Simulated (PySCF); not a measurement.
Field gradients at the hydrogen positions

Species: CH₁₂O₂Si₅.
Cartesian coordinates in Å at the GFN2-xTB level; atoms count from 1:
```
atom  x, y, z in Å
Si1    4.2870   -0.3225    1.0628
O2     2.6915   -0.4434    0.8243
Si3    1.1167   -0.3348    1.2101
Si4    0.0721   -1.1215   -0.6506
C5    -0.7674    0.1150   -1.8658
Si6   -2.3962   -0.6165   -1.1557
Si7   -3.7114    0.7230    0.1531
O8    -1.4620   -1.5714   -0.1596
H9     4.7663   -1.6788    1.3135
H10    4.8019    0.2416   -0.1817
H11    4.5381    0.5523    2.2063
H12    0.9426   -1.0791    2.4663
H13    0.8733    1.0787    1.5588
H14    0.5964   -2.2630   -1.4162
H15   -0.5984    1.1714   -1.6699
H16   -0.5876   -0.0495   -2.9239
H17   -3.0079   -1.5321   -2.1250
H18   -4.8759    1.1656   -0.6232
H19   -4.2443    0.0858    1.3612
H20   -3.0400    1.9477    0.6121
```

Level: PBE0/pcSseg-1 (PySCF, non-relativistic); Q(2H) = 0.00286 b; rigid geometry, the same for H and D, with no vibrational averaging.

Problem. Rank these positions by the coupling χzz of a deuteron there, largest first.
A. H16 (methylene hydrogen)
B. H13 (Si–H hydrogen)
C. H17 (Si–H hydrogen)

Solution. A (223 kHz), C (106 kHz), B (102 kHz).

Problem. Tabulate Vzz, the asymmetry η and χzz = 234.96 MHz × Q × Vzz for every hydrogen position.

Solution. 
```tsv
atom	bonded to	bond length (Å)	Vzz (au)	η	χzz (kHz)
H9	Si1	1.460	0.1616	0.02	109
H10	Si1	1.460	0.1619	0.02	109
H11	Si1	1.462	0.1604	0.03	108
H12	Si3	1.470	0.1555	0.04	104
H13	Si3	1.476	0.1516	0.04	102
H14	Si4	1.471	0.1554	0.01	104
H15	C5	1.088	0.3290	0.03	221
H16	C5	1.086	0.3324	0.03	223
H17	Si6	1.467	0.1582	0.01	106
H18	Si7	1.468	0.1617	0.00	109
H19	Si7	1.466	0.1631	0.01	110
H20	Si7	1.470	0.1600	0.00	108
```

Problem. Average by the element that carries the hydrogen.

Solution. on Si: 107 kHz over 10 positions, mean bond length 1.467 Å; on C: 222 kHz over 2 positions, mean bond length 1.087 Å.

Problem. How does χzz go with the bond length over the 10 Si–H bonds?

Solution. A straight-line fit has a slope of -3.8 kHz for each 0.01 Å, with a correlation coefficient of -0.79, over lengths from 1.460 to 1.476 Å.

Problem. A static deuteron (I = 1) shows a doublet split by (3/2)χ, (3/4)χ(1 + η) and (3/4)χ(1 − η) with the field along z, y and x of the gradient. What are these for H20?

Solution. With |χ| = 107.5 kHz and η = 0.004: 161, 81 and 80 kHz, to first order and without motion.

One conformer (not necessarily the lowest) at the GFN2-xTB geometry, without solvent, vibrations or thermal averaging. GFN2-xTB bond lengths can be off by several hundredths of an ångström, more for odd bonds, and the gradients follow them. A larger basis could move these couplings by a tenth or more.

The run behind these numbers computed NMR shieldings as well. Time: 80 s wall; peak memory 1.1 GiB. Hardware: an Intel Xeon at 2.70 GHz with one thread, no GPU, shared host with 64 logical CPUs at a one-minute load of 62.
